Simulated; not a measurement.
All-electron atom: Rf IV in [Rn] 5f14 7p1 (not the ground configuration). Method: scalar-relativistic Kohn-Sham, SCAN, spin-polarised, spherical densities, finite nucleus; open shells are filled with parallel spins first (spin-orbit coupling, left out, can overturn this in heavy ions); meta-GGA in the generalised Kohn-Sham scheme; Fermi nuclear charge, rms radius 5.95 fm (estimated from 0.836 A^(1/3) + 0.57 fm); computed with a radial shooting solver on a logarithmic mesh with Libxc functionals.

X-ray form factor f0, the Fourier transform of the density (f0(0) = 101):

| sin(theta)/lambda (1/angstrom) | f0 (electrons) |
|---|---|
| 0.05 | 99.995 |
| 0.1 | 97.301 |
| 0.15 | 93.550 |
| 0.2 | 89.219 |
| 0.25 | 84.585 |
| 0.3 | 79.865 |
| 0.4 | 70.928 |
| 0.5 | 63.327 |
| 0.6 | 57.105 |
| 0.8 | 47.687 |
| 1 | 40.890 |
| 1.25 | 34.580 |
| 1.5 | 29.596 |
| 2 | 21.767 |

Cost: the calculation behind this needed 0.42 s of wall time on one thread (processor not recorded).
